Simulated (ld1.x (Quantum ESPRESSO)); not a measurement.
**PBE PAW dataset for Ir (Z = 77), scalar-relativistic all-electron reference.**

ld1.x (Quantum ESPRESSO) 7.5 was run on this input:

```
&input
   title='Ir', zed=77., rel=1, dft='PBE', iswitch=3,
   config='[Xe] 4f14 5d7 6s1 6p0',
   nld=4, rlderiv=3.50, eminld=-7.0, emaxld=5.0, deld=0.02
 /
 &inputp
   pseudotype=3, lpaw=.true., tm=.true., lloc=-1, rcloc=2.50,
   nlcc=.true., new_core_ps=.true., rcore=0.35,
   which_augfun='GAUSS', rmatch_augfun=0.35,
   file_pseudopw='Ir.UPF', file_wfcaegen='ae.wfc', file_wfcncgen='nc.wfc', file_beta='beta', file_chi='chi', file_wfcusgen='us.wfc'
 /
8
6S  1  0   1.00   0.00  1.70  2.35  0.0
6S  1  0   0.00  -0.35  1.70  2.35  0.0
6P  2  1   0.00   0.00  2.40  3.20  0.0
6P  2  1   0.00  -0.20  2.40  3.20  0.0
5D  3  2   7.00   0.00  1.80  2.35  0.0
5D  3  2   0.00  -0.50  1.80  2.35  0.0
4F  4  3  14.00   0.00  0.45  0.60  0.0
4F  4  3   0.00  -1.25  0.45  0.60  0.0
 &test
   configts(1)='4f14 5d7 6s1 6p0'
 /
```

Command:

```bash
ld1.x < Ir.in > Ir.out
```

Output (shortened: banner, matrices, multipoles, cross overlaps and the repeated all-electron block are left out):

```
Program LD1 v.7.5
     --------------------------- All-electron run ----------------------------

     Ir
     scalar relativistic calculation

     atomic number is 77.00
     dft =PBE   lsd =0 sic =0 latt =0  beta=0.20 tr2=1.0E-14
     Exchange-correlation= PBE
                           (   1   4   3   4   0   0   0)
     mesh =1277 r(mesh) = 100.10249 a.u. xmin = -7.00 dx = 0.01250
     1 Ry =  13.60569312 eV, c = 137.03599908

     n l     nl                  e(Ry)          e(Ha)          e(eV)
     1 0     1S 1( 2.00)     -5596.7088     -2798.3544    -76147.1022
     2 0     2S 1( 2.00)      -979.5403      -489.7702    -13327.3250
     2 1     2P 1( 6.00)      -850.9321      -425.4660    -11577.5210
     3 0     3S 1( 2.00)      -229.5751      -114.7875     -3123.5279
     3 1     3P 1( 6.00)      -191.9766       -95.9883     -2611.9750
     4 0     4S 1( 2.00)       -49.4565       -24.7282      -672.8898
     4 1     4P 1( 6.00)       -37.1280       -18.5640      -505.1524
     3 2     3D 1(10.00)      -150.6297       -75.3149     -2049.4218
     5 0     5S 1( 2.00)        -7.8130        -3.9065      -106.3018
     5 1     5P 1( 6.00)        -4.6338        -2.3169       -63.0455
     4 2     4D 1(10.00)       -21.9968       -10.9984      -299.2812
     4 3     4F 1(14.00)        -5.1806        -2.5903       -70.4862
     5 2     5D 1( 7.00)        -1.1262        -0.5631       -15.3231
     6 0     6S 1( 1.00)        -0.9971        -0.4986       -13.5662
     6 1     6P 1( 0.00)        -0.5298        -0.2649        -7.2080

     final scf error:  8.8E-16 reached in  29 iterations

     Etot =  -35654.382617 Ry,  -17827.191308 Ha, -485102.588375 eV

     Ekin =   39650.162685 Ry,   19825.081343 Ha,  539467.945774 eV
     Encl =  -88438.840575 Ry,  -44219.420288 Ha,-1203271.725019 eV
     Eh   =   13825.957305 Ry,    6912.978652 Ha,  188111.732217 eV
     Exc  =    -691.662032 Ry,    -345.831016 Ha,   -9410.541348 eV

     normalization and overlap integrals

     s(1S/1S) =  1.000000  <r> =   0.0174  <r2> =    0.0004  r(max) =   0.0108
     s(2S/2S) =  1.000000  <r> =   0.0736  <r2> =    0.0064  r(max) =   0.0620
     s(2P/2P) =  1.000000  <r> =   0.0662  <r2> =    0.0054  r(max) =   0.0514
     s(3S/3S) =  1.000000  <r> =   0.1904  <r2> =    0.0415  r(max) =   0.1749
     s(3P/3P) =  1.000000  <r> =   0.1913  <r2> =    0.0424  r(max) =   0.1749
     s(4S/4S) =  1.000000  <r> =   0.4233  <r2> =    0.2022  r(max) =   0.3990
     s(4P/4P) =  1.000000  <r> =   0.4505  <r2> =    0.2307  r(max) =   0.4195
     s(3D/3D) =  1.000000  <r> =   0.1733  <r2> =    0.0352  r(max) =   0.1414
     s(5S/5S) =  1.000000  <r> =   0.9780  <r2> =    1.0736  r(max) =   0.8880
     s(5P/5P) =  1.000000  <r> =   1.1339  <r2> =    1.4552  r(max) =   1.0062
     s(4D/4D) =  1.000000  <r> =   0.4784  <r2> =    0.2647  r(max) =   0.4247
     s(4F/4F) =  1.000000  <r> =   0.5352  <r2> =    0.3511  r(max) =   0.3940
     s(5D/5D) =  1.000000  <r> =   1.6699  <r2> =    3.3083  r(max) =   1.2920
     s(6S/6S) =  1.000000  <r> =   2.7039  <r2> =    8.2696  r(max) =   2.3249
     s(6P/6P) =  1.000000  <r> =   3.6488  <r2> =   15.1558  r(max) =   3.0609

     ------------------------ End of All-electron run ------------------------

     --------------------- Generating PAW atomic setup --------------------

      Generating local potential from pseudized AE potential:
      Matching radius rcloc =   2.5000

      Local pseudo, rcloc= 2.475 Estimated cut-off energy=     3.89 Ry

      Computing core charge for nlcc:

       r > 0.35 : true rho core
      Core charge pseudized with two Bessel functions
      Integrated core pseudo-charge :  29.99
      Wfc-us  6S rcutus= 2.354  Estimated cut-off energy=     8.06 Ry
      Wfc-us  6S rcutus= 2.354  Estimated cut-off energy=     9.02 Ry
      Wfc-us  6P rcutus= 3.178  Estimated cut-off energy=     7.47 Ry
      Wfc-us  6P rcutus= 3.178  Estimated cut-off energy=     8.07 Ry
      Wfc-us  5D rcutus= 2.354  Estimated cut-off energy=    21.34 Ry
      Wfc-us  5D rcutus= 2.354  Estimated cut-off energy=    29.31 Ry
      Wfc-us  4F rcutus= 0.595  Estimated cut-off energy=   441.97 Ry
      Wfc-us  4F rcutus= 0.595  Estimated cut-off energy=   461.01 Ry

     Required augmentation: GAUSS   radius:    0.350000
     Message from routine us2paw:
     GAUSS augmentation functions are ususally harder than BESSEL; use BESSEL instead unless you have discontinuity in local potential

     Estimated PAW energy =-1197.404785 Ryd

     ------------------- End of pseudopotential generation -------------------

     Computing logarithmic derivative in   3.49022
     Computing logarithmic derivative in   3.49022
     Computing the partial wave expansion
     R is outside the sphere for l=    0 j= 0.00
     R is outside the sphere for l=    0 j= 0.00
     R is outside the sphere for l=    1 j= 0.00
     R is outside the sphere for l=    1 j= 0.00
     R is outside the sphere for l=    2 j= 0.00
     R is outside the sphere for l=    2 j= 0.00
     R is outside the sphere for l=    3 j= 0.00
     R is outside the sphere for l=    3 j= 0.00

     ---------------------- Testing the pseudopotential ----------------------

     Ir
     scalar relativistic calculation

     atomic number is 77.00   valence charge is 23.00
     dft = SLA  PW   PBX  PBC   lsd =0 sic =0 latt =0  beta=0.20 tr2=1.0E-14
     mesh =1277 r(mesh) = 100.10249 xmin = -7.00 dx = 0.01250

     n l     nl             e AE (Ry)        e PS (Ry)    De AE-PS (Ry)
     4 3     4F   1(14.00)       -5.18064       -5.18064        0.00000
     3 2     5D   1( 7.00)       -1.12623       -1.12623        0.00000
     1 0     6S   1( 1.00)       -0.99710       -0.99710        0.00000
     2 1     6P   1( 0.00)       -0.52978       -0.52978        0.00000

     eps = 8.5E-15  iter =  4

     Etot =  -35654.382617 Ry,  -17827.191308 Ha, -485102.588375 eV
     Etotps = -1197.404792 Ry,    -598.702396 Ha,  -16291.522137 eV

     Ekin =    1352.833889 Ry,     676.416944 Ha,   18406.242735 eV
     Encl =   -2379.082221 Ry,   -1189.541110 Ha,  -32369.062609 eV
     Ehrt =     520.505567 Ry,     260.252784 Ha,    7081.839019 eV
     Ecxc =    -691.662027 Ry,    -345.831013 Ha,   -9410.541283 eV
     (Ecc =    -108.945359 Ry,     -54.472680 Ha,   -1482.277123 eV)

     ---------------------- End of pseudopotential test ----------------------
```

Generation and configuration tests took about 3.6 s on one core of a shared server CPU.

Transferability test of the new file with ld1.x, input:

```
&input
   title='Ir', zed=77., rel=1, dft='PBE', iswitch=2,
   config='[Xe] 4f14 5d7 6s1 6p0'
 /
 &test
   file_pseudo='Ir.UPF', nconf=8,
   configts(1)='4f14 5d7 6s1 6p0',
   configts(2)='4f14 5d7 6s2 6p0',
   configts(3)='4f14 5d7 6s0 6p0',
   configts(4)='4f14 5d6 6s0 6p0',
   configts(5)='4f13 5d8 6s1 6p0',
   configts(6)='4f14 5d7 6s0 6p1',
   configts(7)='4f14 5d5 6s0 6p0',
   configts(8)='4f13 5d8 6s2 6p0'
 /
```

```bash
ld1.x < Ir.test.in > Ir.test.out
```

Pseudopotential blocks of its output, shortened (energy terms left out; the distinct warnings before each block abridged to one line each):

```
     ---------------------- Testing the pseudopotential ----------------------

     n l     nl             e AE (Ry)        e PS (Ry)    De AE-PS (Ry)
     4 3     4F   1(14.00)       -5.18064       -5.18064        0.00000
     3 2     5D   1( 7.00)       -1.12623       -1.12623        0.00000
     1 0     6S   1( 1.00)       -0.99710       -0.99710        0.00000
     2 1     6P   1( 0.00)       -0.52978       -0.52978        0.00000

     eps = 2.5E-15  iter =  4

     Etot =  -35654.382617 Ry,  -17827.191308 Ha, -485102.588376 eV
     Etotps = -1197.404792 Ry,    -598.702396 Ha,  -16291.522144 eV

     ---------------------- End of pseudopotential test ----------------------

          Warning: n=4, l=3 expected 0 nodes, found 1
     ---------------------- Testing the pseudopotential ----------------------

     n l     nl             e AE (Ry)        e PS (Ry)    De AE-PS (Ry)
     4 3     4F   1(14.00)       -4.57102       -4.57572        0.00470
     3 2     5D   1( 7.00)       -0.52531       -0.52323       -0.00208
     1 0     6S   1( 2.00)       -0.46532       -0.46642        0.00111
     2 1     6P   1( 0.00)       -0.08937       -0.08998        0.00061

     eps = 6.8E-15  iter = 22

     Etot =  -35655.108730 Ry,  -17827.554365 Ha, -485112.467649 eV
     Etotps = -1198.131703 Ry,    -599.065851 Ha,  -16301.412266 eV
     dEtot_ae =      -0.726113 Ry
     dEtot_ps =      -0.726911 Ry,   Delta E=       0.000797 Ry

     ---------------------- End of pseudopotential test ----------------------

          ---------------------- Testing the pseudopotential ----------------------

     n l     nl             e AE (Ry)        e PS (Ry)    De AE-PS (Ry)
     4 3     4F   1(14.00)       -5.86902       -5.86410       -0.00491
     3 2     5D   1( 7.00)       -1.79401       -1.79583        0.00182
     1 0     6S   1( 0.00)       -1.57894       -1.57865       -0.00029
     2 1     6P   1( 0.00)       -1.03352       -1.03249       -0.00103

     eps = 8.0E-15  iter = 10

     Etot =  -35653.098698 Ry,  -17826.549349 Ha, -485085.119762 eV
     Etotps = -1196.120760 Ry,    -598.060380 Ha,  -16274.052000 eV
     dEtot_ae =       1.283919 Ry
     dEtot_ps =       1.284032 Ry,   Delta E=      -0.000112 Ry

     ---------------------- End of pseudopotential test ----------------------

          ---------------------- Testing the pseudopotential ----------------------

     n l     nl             e AE (Ry)        e PS (Ry)    De AE-PS (Ry)
     4 3     4F   1(14.00)       -6.90685       -6.94998        0.04313  !
     3 2     5D   1( 6.00)       -2.71097       -2.72479        0.01382  !
     1 0     6S   1( 0.00)       -2.30919       -2.31390        0.00471
     2 1     6P   1( 0.00)       -1.66297       -1.66771        0.00474

     eps = 4.9E-15  iter = 10

     Etot =  -35650.853964 Ry,  -17825.426982 Ha, -485054.578605 eV
     Etotps = -1193.868446 Ry,    -596.934223 Ha,  -16243.407710 eV
     dEtot_ae =       3.528653 Ry
     dEtot_ps =       3.536346 Ry,   Delta E=      -0.007693 Ry

     ---------------------- End of pseudopotential test ----------------------

          ---------------------- Testing the pseudopotential ----------------------

     n l     nl             e AE (Ry)        e PS (Ry)    De AE-PS (Ry)
     4 3     4F   1(13.00)       -5.96696       -6.21066        0.24371  !
     3 2     5D   1( 8.00)       -1.21750       -1.24253        0.02503  !
     1 0     6S   1( 1.00)       -1.01031       -1.00564       -0.00468
     2 1     6P   1( 0.00)       -0.53305       -0.52631       -0.00674  !

     eps = 6.1E-15  iter = 20

     Etot =  -35649.978722 Ry,  -17824.989361 Ha, -485042.670332 eV
     Etotps = -1192.899074 Ry,    -596.449537 Ha,  -16230.218724 eV
     dEtot_ae =       4.403895 Ry
     dEtot_ps =       4.505718 Ry,   Delta E=      -0.101823 Ry

     ---------------------- End of pseudopotential test ----------------------

          ---------------------- Testing the pseudopotential ----------------------

     n l     nl             e AE (Ry)        e PS (Ry)    De AE-PS (Ry)
     4 3     4F   1(14.00)       -5.30232       -5.30364        0.00132
     3 2     5D   1( 7.00)       -1.23677       -1.23709        0.00032
     1 0     6S   1( 0.00)       -1.07500       -1.07520        0.00020
     2 1     6P   1( 1.00)       -0.59048       -0.59059        0.00011

     eps = 4.5E-15  iter = 11

     Etot =  -35653.907016 Ry,  -17826.953508 Ha, -485096.117499 eV
     Etotps = -1196.929043 Ry,    -598.464521 Ha,  -16285.049243 eV
     dEtot_ae =       0.475601 Ry
     dEtot_ps =       0.475749 Ry,   Delta E=      -0.000149 Ry

     ---------------------- End of pseudopotential test ----------------------

          ---------------------- Testing the pseudopotential ----------------------

     n l     nl             e AE (Ry)        e PS (Ry)    De AE-PS (Ry)
     4 3     4F   1(14.00)       -8.04910       -8.16065        0.11156  !
     3 2     5D   1( 5.00)       -3.70837       -3.74317        0.03481  !
     1 0     6S   1( 0.00)       -3.09967       -3.12021        0.02054  !
     2 1     6P   1( 0.00)       -2.35817       -2.38320        0.02503  !

     eps = 5.5E-15  iter = 10

     Etot =  -35647.651197 Ry,  -17823.825598 Ha, -485011.002740 eV
     Etotps = -1190.641292 Ry,    -595.320646 Ha,  -16199.500033 eV
     dEtot_ae =       6.731420 Ry
     dEtot_ps =       6.763500 Ry,   Delta E=      -0.032080 Ry

     ---------------------- End of pseudopotential test ----------------------

          ---------------------- Testing the pseudopotential ----------------------

     n l     nl             e AE (Ry)        e PS (Ry)    De AE-PS (Ry)
     4 3     4F   1(13.00)       -5.34405       -5.58063        0.23659  !
     3 2     5D   1( 8.00)       -0.60153       -0.61781        0.01628  !
     1 0     6S   1( 2.00)       -0.46799       -0.46502       -0.00297
     2 1     6P   1( 0.00)       -0.08586       -0.08251       -0.00335

     eps = 9.4E-16  iter = 16

     Etot =  -35650.712632 Ry,  -17825.356316 Ha, -485052.655693 eV
     Etotps = -1193.629316 Ry,    -596.814658 Ha,  -16240.154175 eV
     dEtot_ae =       3.669985 Ry
     dEtot_ps =       3.775476 Ry,   Delta E=      -0.105492 Ry

     ---------------------- End of pseudopotential test ----------------------
```
